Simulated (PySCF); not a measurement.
Isomers of C3H13FSSi3, mass 184.003 u with the commonest isotopes. Method: PBE0/pcSseg-1 in PySCF (dipole) on a GFN2-xTB geometry, gas phase. One conformer each, none proved a minimum here; rigid rotors.

**Question.** Order these by rotational constant A, smallest first.
A. `[CH3:1][S:2][SiH2:3][SiH2:4][CH2:5][C@H:6]([F:7])[SiH3:8]` with C1–S2–Si3–Si4 61°, S2–Si3–Si4–C5 151°, Si3–Si4–C5–C6 61°, Si4–C5–C6–F7 -54°
B. `[F:1][C@H:2]([SiH3:3])[CH2:4][SiH2:5][CH2:6][S:7][SiH3:8]` with F1–C2–C4–Si5 -54°, C2–C4–Si5–C6 -179°, C4–Si5–C6–S7 158°, Si5–C6–S7–Si8 70°
C. `[CH3:1][C@H:2]([F:3])[CH2:4][SiH2:5][SiH2:6][S:7][SiH3:8]` with C1–C2–C4–Si5 177°, C2–C4–Si5–Si6 -60°, C4–Si5–Si6–S7 -162°, Si5–Si6–S7–Si8 -176°
D. `[CH3:1][C@H:2]([SH:3])[CH2:4][SiH2:5][SiH2:6][SiH2:7][F:8]` with C1–C2–S3–H -65°, C1–C2–C4–Si5 175°, C2–C4–Si5–Si6 47°, C4–Si5–Si6–Si7 42°, Si5–Si6–Si7–F8 -32°
E. `[CH3:1][S:2][C@@:3]([F:4])([SiH3:5])[CH2:6][SiH2:7][SiH3:8]` with C1–S2–C3–F4 -41°, S2–C3–C6–Si7 171°, C3–C6–Si7–Si8 -56°
F. `[F:1][C@@H:2]([SiH3:3])[CH2:4][CH2:5][SiH2:6][S:7][SiH3:8]` with F1–C2–C4–C5 63°, C2–C4–C5–Si6 180°, C4–C5–Si6–S7 -60°, C5–Si6–S7–Si8 -175°

**Answer.** D (1222 MHz), E (1535 MHz), F (2283 MHz), C (2481 MHz), A (2747 MHz), B (2939 MHz).

**Question.** Order these by rotational constant B, smallest first.
A. `[CH3:1][S:2][C@@:3]([F:4])([SiH3:5])[CH2:6][SiH2:7][SiH3:8]` with C1–S2–C3–F4 -41°, S2–C3–C6–Si7 171°, C3–C6–Si7–Si8 -56°
B. `[CH3:1][C@H:2]([SH:3])[CH2:4][SiH2:5][SiH2:6][SiH2:7][F:8]` with C1–C2–S3–H -65°, C1–C2–C4–Si5 175°, C2–C4–Si5–Si6 47°, C4–Si5–Si6–Si7 42°, Si5–Si6–Si7–F8 -32°
C. `[F:1][C@@H:2]([SiH3:3])[CH2:4][CH2:5][SiH2:6][S:7][SiH3:8]` with F1–C2–C4–C5 63°, C2–C4–C5–Si6 180°, C4–C5–Si6–S7 -60°, C5–Si6–S7–Si8 -175°
D. `[CH3:1][S:2][SiH2:3][SiH2:4][CH2:5][C@H:6]([F:7])[SiH3:8]` with C1–S2–Si3–Si4 61°, S2–Si3–Si4–C5 151°, Si3–Si4–C5–C6 61°, Si4–C5–C6–F7 -54°
E. `[F:1][C@H:2]([SiH3:3])[CH2:4][SiH2:5][CH2:6][S:7][SiH3:8]` with F1–C2–C4–Si5 -54°, C2–C4–Si5–C6 -179°, C4–Si5–C6–S7 158°, Si5–C6–S7–Si8 70°

**Answer.** E (300.3 MHz), C (318.5 MHz), D (359.7 MHz), A (563.7 MHz), B (612.3 MHz).

**Question.** Order these by radius of gyration √(Σ m r²/M), smallest first.
A. `[F:1][C@H:2]([SiH3:3])[CH2:4][SiH2:5][CH2:6][S:7][SiH3:8]` with F1–C2–C4–Si5 -54°, C2–C4–Si5–C6 -179°, C4–Si5–C6–S7 158°, Si5–C6–S7–Si8 70°
B. `[CH3:1][S:2][C@@:3]([F:4])([SiH3:5])[CH2:6][SiH2:7][SiH3:8]` with C1–S2–C3–F4 -41°, S2–C3–C6–Si7 171°, C3–C6–Si7–Si8 -56°
C. `[F:1][C@@H:2]([SiH3:3])[CH2:4][CH2:5][SiH2:6][S:7][SiH3:8]` with F1–C2–C4–C5 63°, C2–C4–C5–Si6 180°, C4–C5–Si6–S7 -60°, C5–Si6–S7–Si8 -175°
D. `[CH3:1][S:2][SiH2:3][SiH2:4][CH2:5][C@H:6]([F:7])[SiH3:8]` with C1–S2–Si3–Si4 61°, S2–Si3–Si4–C5 151°, Si3–Si4–C5–C6 61°, Si4–C5–C6–F7 -54°

**Answer.** B (2.438 Å), D (2.894 Å), C (3.110 Å), A (3.151 Å).

| SMILES | point group | Ia (u·Å²) | Ib (u·Å²) | Ic (u·Å²) | κ | μa (D) | μb (D) | μc (D) |
| --- | --- | --- | --- | --- | --- | --- | --- | --- |
| F[C@@H]([SiH3])CC[SiH2]S[SiH3] | C1 | 221.35 | 1586.62 | 1751.86 | -0.97 | 1.06 | 0.09 | 0.05 |
| CS[SiH2][SiH2]C[C@H](F)[SiH3] | C1 | 183.99 | 1404.83 | 1493.51 | -0.98 | 2.41 | 2.11 | 1.00 |
| CS[C@@](F)([SiH3])C[SiH2][SiH3] | C1 | 329.20 | 896.50 | 961.39 | -0.92 | 0.62 | 0.51 | 0.37 |
| F[C@H]([SiH3])C[SiH2]CS[SiH3] | C1 | 171.98 | 1682.75 | 1798.17 | -0.99 | 1.21 | 0.82 | 0.69 |
| C[C@H](F)C[SiH2][SiH2]S[SiH3] | C1 | 203.66 | 1380.08 | 1542.64 | -0.96 | 2.79 | 0.40 | 0.19 |
| C[C@H](S)C[SiH2][SiH2][SiH2]F | C1 | 413.41 | 825.44 | 989.11 | -0.72 | 0.24 | 0.16 | 0.83 |

Timing: 6 timed runs behind this (PBE0/pcSseg-1 NMR shielding; inputs of 21 atoms) took 48 s to 3.6 min of wall time each (median 59 s), on one thread of various Arm Neoverse and Intel Xeon processors. The hosts were shared with other jobs.
